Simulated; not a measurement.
Reactions of `[AlH2][S][SnH3]`.

Computed with an electronic-structure code on PBE0-D4/def2-TZVP structures; ΔE is electronic, products minus reactants. CCSD(T)/CBS is the MP2 limit (def2-TZVPP, def2-QZVPP) plus CCSD(T) − MP2 in def2-TZVPP, frozen cores. This one scheme is used for every species. Functionals use def2-TZVPP. B3LYP here is the variant with VWN-RPA as its local correlation; programs differ in this. Elements past krypton have def2 core potentials. For Sn outer-core shells are correlated without core-valence functions, which leaves a few kJ/mol of doubt a bond. One conformer a species, not always the lowest.

```tsv
reaction	B3LYP-D4 (kJ/mol)	CCSD(T)/CBS(def2) (kJ/mol)
`[AlH2][S][SnH3]` + `CCN` → `CC[NH][AlH2]` + `[SH][SnH3]`	24	32
`[AlH2][S][SnH3]` + `C=CCO` → `C=CC[O][AlH2]` + `[SH][SnH3]`	-14	-4
`[AlH2][S][SnH3]` + `CC(C)C` → `C[CH](C)[SnH3]` + `C[S][AlH2]`	119	123
`[AlH2][S][SnH3]` + `CCBS` → `C[CH2][SnH3]` + `[AlH2][S]BS`	33	34
`[AlH2][S][SnH3]` + `[SiH3]NCS` → `[AlH2][NH]CS` + `[SiH3][S][SnH3]`	7	9
`[AlH2][S][SnH3]` + `CCF` → `C[CH](F)[AlH2]` + `[SH][SnH3]`	160	169
`[AlH2][S][SnH3]` + `FCS` → `FC[S][SnH3]` + `[AlH2][SH]`	8	11
`[AlH2][S][SnH3]` + `[CH3][SnH2][SiH3]` → `[CH3][SnH]([AlH2])[SiH3]` + `[SH][SnH3]`	83	86
`[AlH2][S][SnH3]` + `C[SiH](O)CF` → `O[SiH]([AlH2])CF` + `C[S][SnH3]`	209	218
```

Largest T1 diagnostic: 0.014, for `[AlH2][S]BS`.

Wall-clock times of runs on species here (5 to 14 atoms): PBE0-D4/def2-TZVPP single point (25 runs), 1 to 5.5 s each; PBE0-D4/def2-TZVP vibrational analysis (21 runs), 25 s to 4.3 min each. They ran on 2 to 4 threads of various AMD EPYC, Arm Neoverse and Intel Xeon processors (where recorded). Some hosts were shared, so the times are rough. The program was a development build.
